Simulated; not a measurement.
Saddle point of C$_{2}$H$_{8}$AlFS, closed shell (C₂H₆AlF ([CH3][Al]([CH3])[F]) + H₂S → C₂H₇AlS ([CH3][Al]([CH3])[SH]) + HF (still joined by a long Al–F bond); bonds formed: F2–H5; dative contacts that become bonds: Al1–S6; bonds broken: H5–S6; bonds weakened to dative contacts: Al1–F2), PBE0-D4/def2-TZVP structure:

Al1  (0.055, -0.008, 0.092)
F2  (1.250, 1.456, 0.536)
C3  (-0.516, 0.242, -1.752)
C4  (0.814, -1.613, 0.882)
H5  (0.430, 1.730, 1.161)
S6  (-1.213, 1.211, 1.646)
H7  (0.210, -0.175, -2.457)
H8  (-0.650, 1.297, -2.005)
H9  (-1.470, -0.262, -1.941)
H10  (0.096, -2.439, 0.865)
H11  (1.110, -1.461, 1.924)
H12  (1.701, -1.948, 0.334)
H13  (-1.816, 1.970, 0.715)
(Å)

Energies are electronic, without zero-point energy. Barriers and step energies count from the start structure reached by relaxing down the imaginary mode; all methods use the PBE0-D4 structures, on which another method's saddle can fall below an end. Computed with an electronic-structure code (basis: def2-TZVPP, with def2-QZVPP for the basis limit); correlated methods freeze the cores. B3LYP uses VWN-RPA correlation. Extrapolation: Hartree–Fock as exp(−7.88 √X), correlation as X^−2.97.

```csv
method,barrier (kJ/mol),step energy (kJ/mol)
SPW92,?,32.2
PBE-D4,49.6,50.3
BLYP-D4,?,66.9
r2SCAN-D4,59.0,59.5
B97M-V,72.3,71.7
PBE0-D4,58.3,58.0
B3LYP-D4,71.7,71.4
r2SCAN0-D4,64.3,64.1
BHLYP-D4,82.8,81.4
CAM-B3LYP-D4,73.0,72.7
wB97X-V,71.4,70.8
wB97M-V,68.7,67.8
B2PLYP,72.8,72.2
PBE-QIDH,?,65.0
RPA on PBE,76.4,75.8
HF,109.3,105.5
MP2,68.5,67.8
CCSD,81.4,79.8
CCSD(T),74.2,73.1
```

(1) Fill in the withheld barriers. (To be estimated.)

No T1 diagnostic of these runs exceeds 0.011.

Results:

(1) Computed: SPW92 30.5; BLYP-D4 66.5; PBE-QIDH 65.8 kJ/mol. Each is the energy of the saddle less that of the start structure, by the same method.

For comparison, the barrier by CCSD(T) at an estimated basis limit (MP2 extrapolated from triple and quadruple zeta, plus CCSD(T) − MP2 in triple zeta) is 73.4 kJ/mol.

Exchanges of this kind with a chalcogen hydride build sulfide and selenide films.

Labels in which every atom is bracketed show which atoms are joined, not bond orders.

For scale, one of the runs: CCSD(T)/def2-TZVPP, 289 basis functions, launched by `dft run in.yaml --threads 8 --pin off --events-out ev --progress --plain --max-ram 19148MiB`. Hardware: 8 CPU threads of an Arm Neoverse V1, shared host. Wall time 2.9 min; peak host memory 8.7 GiB.
